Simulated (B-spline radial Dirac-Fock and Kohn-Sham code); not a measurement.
Magnetic form factor of the 4f shell of Rn³⁶⁺

System: Rn³⁶⁺, [Kr] 4d10 4f4.

Calculated with a radial atomic solver, using Dirac-Fock densities. ⟨j_K⟩ is the integral of the 4f radial density with the spherical Bessel function j_K(4πsr), s = sin θ/λ.

Hund's rules give S = 2, L = 6, J = 4 for 4f4, so g = 0.600, and the dipole approximation is F = ⟨j0⟩ + C₂⟨j2⟩ with C₂ = (2 − g)/g = 2.333.

```
s (Å⁻¹)    ⟨j0⟩    ⟨j2⟩    ⟨j4⟩    ⟨j6⟩  F (dipole)
      0  1.0000  0.0000  0.0000  0.0000      1.0000
   0.05  0.9975  0.0010  0.0000  0.0000      0.9998
    0.1  0.9901  0.0039  0.0000  0.0000      0.9993
   0.15  0.9779  0.0088  0.0000  0.0000      0.9984
    0.2  0.9611  0.0154  0.0001  0.0000      0.9971
   0.25  0.9399  0.0238  0.0002  0.0000      0.9953
    0.3  0.9145  0.0336  0.0005  0.0000      0.9928
   0.35  0.8854  0.0447  0.0008  0.0000      0.9897
    0.4  0.8529  0.0569  0.0014  0.0000      0.9857
   0.45  0.8174  0.0700  0.0022  0.0000      0.9808
    0.5  0.7795  0.0837  0.0032  0.0001      0.9749
    0.6  0.6978  0.1121  0.0062  0.0002      0.9594
    0.7  0.6115  0.1401  0.0106  0.0005      0.9386
    0.8  0.5242  0.1661  0.0166  0.0010      0.9119
    0.9  0.4390  0.1887  0.0240  0.0019      0.8792
      1  0.3583  0.2068  0.0328  0.0032      0.8408
    1.1  0.2842  0.2198  0.0426  0.0050      0.7971
    1.2  0.2179  0.2276  0.0530  0.0074      0.7490
    1.4  0.1109  0.2284  0.0742  0.0141      0.6439
    1.6  0.0374  0.2130  0.0930  0.0229      0.5344
```

Radial moments of the shell: ⟨r²⟩ = 0.1345, ⟨r⁴⟩ = 0.02908, ⟨r⁶⟩ = 0.009261 in powers of bohr.
